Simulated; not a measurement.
Values are calculated unless marked as measured or tabulated.
All-electron atom: K4+ in [Ne] 3s2 3p3 (the NIST ground configuration).

Code: a radial shooting solver on a logarithmic mesh with Libxc functionals. Model: non-relativistic Kohn-Sham, exchange-only PBE, spin-polarised, spherical densities, point nucleus; open shells are filled with parallel spins first.

Energy parts (hartree):
| part | energy |
|---|---|
| total | -593.89947 |
| kinetic | 593.89947 |
| electron-nucleus | -1377.34717 |
| Hartree | 220.50269 |
| exchange | -30.95448 |

Orbitals (lengths in bohr, moments of r in powers of bohr; <r^-3> diverges for s and p1/2):
orbital  occ.  eigenvalue (hartree)      <r>  <r^-3>   <1/r>     <r^2>
1s up       1             -131.2149  0.08155       -   18.54  0.008932
1s down     1             -131.1806  0.08153       -   18.54  0.008928
2s up       1             -15.15732   0.3894       -   3.772    0.1797
2s down     1             -15.12391   0.3890       -   3.773    0.1792
2p up       3             -12.58707   0.3503   153.2   3.699    0.1520
2p down     3             -12.54066   0.3500   153.0   3.699    0.1516
3s up       1              -3.31193    1.172       -   1.191     1.569
3s down     1              -3.08719    1.184       -   1.184     1.608
3p up       3              -2.66130    1.239   19.19   1.098     1.776
3p down     0              -2.44616    1.262   18.82   1.084     1.853
3d up       0              -1.69102    1.381   1.572  0.8889     2.269
3d down     0              -1.50737    1.441   1.519  0.8651     2.501
4s up       0              -1.21689    2.685       -  0.5090     8.083
4p up       0              -1.02578    2.921   4.579  0.4682     9.620

The highest occupied level is 3p up at -72.418 eV. The density falls to 0.001 e/bohr^3 at r = 2.73 bohr. Summed over all electrons, <r^2> = 9.794 bohr^2, which gives a Langevin (diamagnetic) susceptibility term of -7.76 x 10^-6 cm^3/mol. For comparison, the ionisation energy in NIST's Atomic Spectra Database is 82.7 eV (semi-empirical). In exact Kohn-Sham theory the highest level is minus the ionisation energy, but local and semilocal functionals leave it too shallow, through self-interaction and a potential that decays too fast; potentials with the right tail come closer. The electron density at the nucleus is 4555 e/bohr^3. The spin density at the nucleus is -0.3598 e/bohr^3 (1s -0.6916, 2s 0.1521, 3s 0.1798), a Fermi contact field of -18.9 T.

The run behind this needed 0.14 s on one thread (processor not recorded).
